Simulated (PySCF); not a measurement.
## Inner-shell spinors of the heavy atoms in SMILES [CH3][Ge]([CH3])([CH3])[Br], C3H9BrGe

Mapped SMILES: `[CH3:1][Ge:2]([CH3:3])([CH3:4])[Br:5]`. Each H is labelled by its parent atom.

Calculated values (PySCF integrals, density fitting): core levels, PBE0/pcJ-1 (dyall-v2z on Br, dyall-v2z on Ge), gas phase, finite nuclei, structure from PBE0-D3(BJ)/def2-SVP.

Spinor energies are not binding energies: they lack relaxation and carry the functional's self-interaction error, while the splittings of deep shells compare well with spectra.

(1) List the spinor energies −ε of Br5 between 25 eV and 9 keV with their spin–orbit splittings (two-component X2C with spin–orbit coupling (screened-nuclear two-electron part)).

(2) List the spinor energies −ε of Ge2 between 25 eV and 9 keV with their spin–orbit splittings (spin–orbit X2C-1e with SNSO screening).

(3) What binding energies does ΔSCF with one localised hole give?

Results:

(1) 
```
shell  −ε (eV)  splitting (eV)
   2s   1753.1                
2p1/2   1576.7           47.35
2p3/2   1529.4                
   3s   246.12                
3p1/2   184.41            6.94
3p3/2   177.48                
3d3/2    70.48            1.08
3d5/2    69.40
```

(2) 
| shell | −ε (eV) | splitting (eV) |
| --- | --- | --- |
| 2s | 1391.1 |  |
| 2p1/2 | 1235.8 | 31.76 |
| 2p3/2 | 1204.1 |  |
| 3s | 176.61 |  |
| 3p1/2 | 125.01 | 4.34 |
| 3p3/2 | 120.67 |  |
| 3d3/2 | 33.24 | 0.59 |
| 3d5/2 | 32.65 |  |

(3) 
| atom | line | binding energy (eV) | −ε less binding energy (eV) | partner line (eV) |
| --- | --- | --- | --- | --- |
| Br5 | 3d5/2 | 74.81 | -5.41 | 3d3/2 75.89 |
| Ge2 | 2p3/2 | 1220.62 | -16.56 | 2p1/2 1252.38 |

−ε falls short of the binding energy where the functional's self-interaction lifts the orbital by more than relaxation lowers the ion. The partner line adds the orbital splitting. Absolute values are off by a few eV, shifts between compounds are better.

Cost: the PySCF run behind this (14 atoms in its input) took 4.3 min (wall time) on one thread of Intel Xeon Platinum 8488C, with a peak memory of 1.8 GiB. The host was shared, so the time is rough.
